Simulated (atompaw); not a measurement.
## Plane-wave convergence, PAW (atompaw) potential for Zn (Z = 30)

zinc, PAW, made with atompaw 4.2.0.5 (PBE, scalar-relativistic). Core [Ar], reference 3d10 4s1.5 4p0.5. Waves: 4s (bound); 4s channel at 3.75 Ry; 4p (bound); 4p channel at 4.9 Ry; 3d (bound); 3d channel at 2.55 Ry. Local part: ultrasoft scheme with l = 3 at 0 Ry, radius 2.05 bohr. Core correction: smooth core density matched at 1.50 bohr. Augmentation charge: sinc compensation charge, radius 2.50 bohr; PAW radius 2.75 bohr; waves and projectors: bloechl.

The pseudo-atom Hamiltonian at the reference potential is diagonalised in spherical Bessel functions j_l(qr) that vanish at 20 bohr, with q² up to the cutoff. All-electron valence levels (Ry): 4s -0.4963, 4p -0.1219, 3d -0.8316.

How do the lowest levels (Ry) of each channel move with the cutoff, and are there ghosts?

| cutoff (Ry) | s #1 | s #2 | p #1 | d #1 | f #1 | f #2 | Σ f·Δε (mRy) |
| --- | --- | --- | --- | --- | --- | --- | --- |
| 8 | -0.4958 | -0.0230 | -0.1210 | -0.6784 | 0.0954 | 0.2210 | 1532.8 |
| 10 | -0.4961 | -0.0230 | -0.1215 | -0.7455 | 0.0954 | 0.2210 | 861.3 |
| 12 | -0.4962 | -0.0230 | -0.1218 | -0.7834 | 0.0954 | 0.2210 | 481.8 |
| 15 | -0.4963 | -0.0230 | -0.1219 | -0.8050 | 0.0954 | 0.2210 | 266.4 |
| 18 | -0.4963 | -0.0230 | -0.1219 | -0.8213 | 0.0954 | 0.2210 | 102.8 |
| 21 | -0.4963 | -0.0230 | -0.1219 | -0.8266 | 0.0954 | 0.2210 | 50.4 |
| 30 | -0.4963 | -0.0230 | -0.1219 | -0.8310 | 0.0954 | 0.2210 | 5.9 |
| 35 | -0.4963 | -0.0230 | -0.1219 | -0.8315 | 0.0954 | 0.2210 | 1.3 |
| 40 | -0.4963 | -0.0230 | -0.1219 | -0.8316 | 0.0954 | 0.2210 | 0.2 |
| 45 | -0.4963 | -0.0230 | -0.1219 | -0.8316 | 0.0954 | 0.2210 | 0.1 |
| 50 | -0.4963 | -0.0230 | -0.1219 | -0.8316 | 0.0954 | 0.2210 | 0.0 |
| 400 | -0.4963 | -0.0230 | -0.1219 | -0.8316 | 0.0954 | 0.2210 | 0.0 |

Result: no extra level below or beside the all-electron valence levels (s, p, d, f tested); 10 mRy is reached at 30 Ry and 1 mRy at 40 Ry.

The atompaw run behind this took 14 s on one thread (processor not recorded).
